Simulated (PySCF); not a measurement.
## Finite-field polarisability of P⁺ (phosphorus, charge +1)

[Ne] 3s2 3p2, high-spin 3P determinant. All numbers are calculated (PySCF 2.14, scalar relativity by spin-free X2C-1e, in x2c-TZVPPall with one added diffuse shell each of s, p, d type (6s6p4d1f, 51 functions)). Frozen: [Ne]. Energy changes in a uniform field (μhartree):

```
axis  F (au)        HF       MP2      CCSD   CCSD(T)
   x  0.0038  -101.289   -97.295   -96.624   -96.517
   x  0.0076  -405.182  -389.217  -386.526  -386.100
   y  0.0037  -100.081   -97.070   -95.784   -95.645
   y  0.0074  -400.453  -388.411  -383.267  -382.712
```

By symmetry the remaining axis equals y.

Problem. Derive α along x at CCSD(T) from the two fields.

Solution. With ΔE = −αF²/2 − γF⁴/24, α = −(16 ΔE(F) − ΔE(2F))/(6F²) = 13.37 bohr³.

Problem. And the mean polarisability at each level?

Solution. The components xx, yy, zz at CCSD(T) are 13.37, 13.97, 13.97, the third axis being equal by symmetry to one of the two computed. Means: HF 14.42, MP2 13.94, CCSD 13.79, CCSD(T) 13.77 bohr³.
